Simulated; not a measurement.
The numbers below are computed, except where a source is named.
These are the eigenvalues of the occupied orbitals of an atom or ion with whole-number occupations (eV). Level of theory: scalar-relativistic Kohn-Sham, SCAN, spin-polarised, spherical densities, finite nucleus; meta-GGA in the generalised Kohn-Sham scheme; Fermi nuclear charge, rms radius of each element as measured or else 0.836 A^(1/3) + 0.57 fm (a radial shooting solver on a logarithmic mesh with Libxc functionals).

orbital  eigenvalue
1s down   -135735.2
1s up     -135735.2
2s up     -26142.88
2s down   -26142.82
2p up     -21223.83
2p down   -21223.77
3s up     -6833.187
3s down   -6832.441
3p up     -5483.117
3p down   -5482.252
3d up     -4419.411
3d down   -4418.628
4s up     -1893.945
4s down   -1893.332
4p up     -1452.575
4p down   -1452.020
4d up     -1045.655
4d down   -1044.963
4f up     -630.6646
4f down   -629.5726
5s up     -516.9614
5s down   -514.1462
5p up     -376.2093
5p down   -372.7702
5d up     -236.5808
5d down   -232.6329
6s up     -152.2815
6s down   -150.9691
6p up     -113.6875
6p down   -112.2302
5f up     -105.8690

Which element is it, and in what charge state? The configuration may be excited. Open shells, if any, are filled with parallel spins first.

Answer. Z = 98, californium, charge +7: Cf7+ in [Rn] 5f5. The list shows which subshells hold electrons but not how many an open one holds; the 1s level, -4988.2 hartree, gives Z - s = 99.9 by -(Z - s)^2/2, which with screening and relativity narrows Z to a few neighbours, and the depths of the outer levels then fix element, charge and occupations together.

The run behind this took 0.34 s (wall time) on one thread (processor not recorded).
